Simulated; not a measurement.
Reactions of `CC[O][SbH][SiH3]`.

Program: an electronic-structure code. Geometries: PBE0-D4/def2-TZVP. ΔE: electronic, gas phase. CCSD(T)/CBS adds triple-zeta CCSD(T) − MP2 to the extrapolated MP2 energy (def2 sets, frozen cores). This one scheme is used for every species. Triplets are unrestricted, without spin–orbit coupling. Elements past krypton have def2 core potentials. For Ge, Sb outer-core shells are correlated without core-valence functions, which leaves a few kJ/mol of doubt a bond. Scalar relativity is left out up to krypton. Each species was taken in one conformer, which may not be the lowest.

(1) Order these by ΔE at CCSD(T)/CBS, lowest first. (An estimate is asked.)
A. `CC[O][SbH][SiH3]` + H₂ → `C[O][SbH][SiH3]` + CH₄
B. `CC[O][SbH][SiH3]` + `CCOCC` → `[CH3][SbH][SiH3]` + `CCOCOCC`
C. `CC[O][SbH][SiH3]` → `[CH2]` (triplet) + `C[O][SbH][SiH3]`
D. `CC[O][SbH][SiH3]` + `C[O][GeH]([OH])[O]C` → `CC[O][GeH]([O]C)[O]C` + `[OH][SbH][SiH3]`
E. `CC[O][SbH][SiH3]` + `BSC(O)O` → `BSC(O)OC` + `C[O][SbH][SiH3]`
F. `CC[O][SbH][SiH3]` + `[SiH3]S` → `[SiH3][S][SbH][SiH3]` + `CCO`
G. `CC[O][SbH][SiH3]` + `COC` → `CC[O][SbH][O]C` + `C[SiH3]`
H. `CC[O][SbH][SiH3]` + H₂ → `[SiH3][SbH2]` + `CCO`

Largest T1 diagnostic: 0.014, for `[OH][SbH][SiH3]`.

Results:

(1) G (-90.5 kJ/mol), F (-62.0 kJ/mol), A (-52.2 kJ/mol), H (-24.7 kJ/mol), D (+5.8 kJ/mol), B (+23.7 kJ/mol), E (+56.0 kJ/mol), C (+451.0 kJ/mol).

Wall-clock times of runs on species here (2 to 20 atoms): PBE0-D4/def2-TZVP relaxation (20 runs), 0.15 s to 2.2 min each on 2 to 6 threads, plus one NVIDIA H100 GPU for 6 of the runs; PBE0-D4/def2-TZVP vibrational analysis (13 runs), 0.15 s to 5.6 min each on 2 to 4 threads. They ran on various AMD EPYC, Arm Neoverse and Intel Xeon processors (where recorded). Some hosts and some GPUs were shared, so the times are rough. The program was a development build.
